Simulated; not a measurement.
Values are calculated unless marked as measured or tabulated.
The uranium ion U57+, configuration [Ar] 3d10 4s2 4p5. Level of theory: Dirac Kohn-Sham, exchange-only PBE, spin-unpolarised, spherical densities, finite nucleus; open shells fill j = l - 1/2 first; Fermi nuclear charge, rms radius 5.8571 fm (a radial shooting solver on a logarithmic mesh with Libxc functionals).

Radial electron density D(r) = 4 pi r^2 rho(r):

```
   r/bohr * D(r) (the largest magnitude, 175, reaches the edge; | marks zero)
 0.001598 |            *
 0.001802 |              *
 0.002015 |                *
 0.002272 |                  *
 0.002562 |                     *
 0.002888 |                        *
 0.003256 |                           *
 0.003672 |                              *
  0.00414 |                                 *
  0.00463 |                                   *
 0.005221 |                                      *
 0.005886 |                                        *
 0.006637 |                                          *
 0.007483 |                                           *
 0.008437 |                                            *
 0.009513 |                                            *
  0.01064 |                                           *
    0.012 |                                          *
  0.01353 |                                         *
  0.01525 |                                       *
   0.0172 |                                      *
  0.01939 |                                       *
  0.02186 |                                        *
  0.02445 |                                          *
  0.02757 |                                             *
  0.03108 |                                                 *
  0.03505 |                                                    *
  0.03951 |                                                      *
  0.04455 |                                                      *
  0.05023 |                                                   *
  0.05618 |                                               *
  0.06335 |                                           *
  0.07142 |                                         *
  0.08053 |                                         *
   0.0908 |                                           *
   0.1024 |                                               *
   0.1154 |                                                 *
   0.1291 |                                                *
   0.1456 |                                          *
   0.1641 |                                 *
   0.1851 |                        *
   0.2086 |                  *
   0.2352 |              *
   0.2652 |             *
   0.2967 |           *
   0.3345 |         *
   0.3771 |      *
   0.4252 |   *
   0.4794 | *
   0.5406 |*
   0.6095 *
   0.6817 *
   0.7686 *
   0.8667 *
```

D(r) has 3 maxima, at r = 0.00885, 0.0411, 0.117 bohr, and minima at 0.0180, 0.0761 bohr, inside which lie 2.07, 10.88 electrons.

Run time: the calculation behind this took 0.09 s (wall time) on one thread (processor not recorded).
